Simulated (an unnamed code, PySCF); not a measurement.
Energy difference R1 → 2 P1, each structure at its B3LYP-D3(BJ)/def2-TZVP stationary point, reached from a drawn start (curvature not checked).
R1, H8O2Si2 (SMILES O.[SiH3]O[SiH3]) (charge 0, multiplicity 1, Z-matrix in Å and degrees):
```
O
Si 1 1.6505
Si 1 1.6538 2 140.27
H 3 1.4762 1 108.02 2 145.65
H 2 1.4767 1 107.46 3 -164.50
H 3 1.4770 4 110.43 1 -120.08
H 2 1.4795 5 110.07 1 119.84
H 2 1.4807 5 110.24 7 120.79
H 3 1.4819 4 109.95 6 -121.12
H 1 2.0172 2 115.27 5 32.32
O 10 0.9668 1 162.69 2 151.76
H 11 0.9622 10 105.34 1 107.57
```
P1, H4OSi (SMILES O[SiH3]) (charge 0, multiplicity 1):
```json
[
 {"atom": "O", "x (Å)": "1.1792", "y (Å)": "-0.5065", "z (Å)": "-0.0392"},
 {"atom": "Si", "x (Å)": "-0.3992", "y (Å)": "-0.0191", "z (Å)": "0.0304"},
 {"atom": "H", "x (Å)": "1.8607", "y (Å)": "0.1590", "z (Å)": "-0.1480"},
 {"atom": "H", "x (Å)": "-0.9878", "y (Å)": "-0.4364", "z (Å)": "1.3225"},
 {"atom": "H", "x (Å)": "-1.1603", "y (Å)": "-0.6542", "z (Å)": "-1.0684"},
 {"atom": "H", "x (Å)": "-0.4926", "y (Å)": "1.4571", "z (Å)": "-0.0972"}
]
```

P less R. No zero-point or thermal terms. One arrangement of each flexible species, with no search for the lowest. No counterpoise correction.

Programs: the unnamed code with Gaussian orbitals; PySCF for the D3/D4 terms. Each number belongs to the level named beside it.

Q: What reaction energy does HF/aug-cc-pV(D+d)Z give?

A: 26 kJ/mol

Q: Give the reaction energy at the level CAM-B3LYP-D3(BJ)/def2-TZVPPD.

A: 40 kJ/mol

Q: What reaction energy does PBE-D4/def2-TZVPPD give?

A: 38 kJ/mol
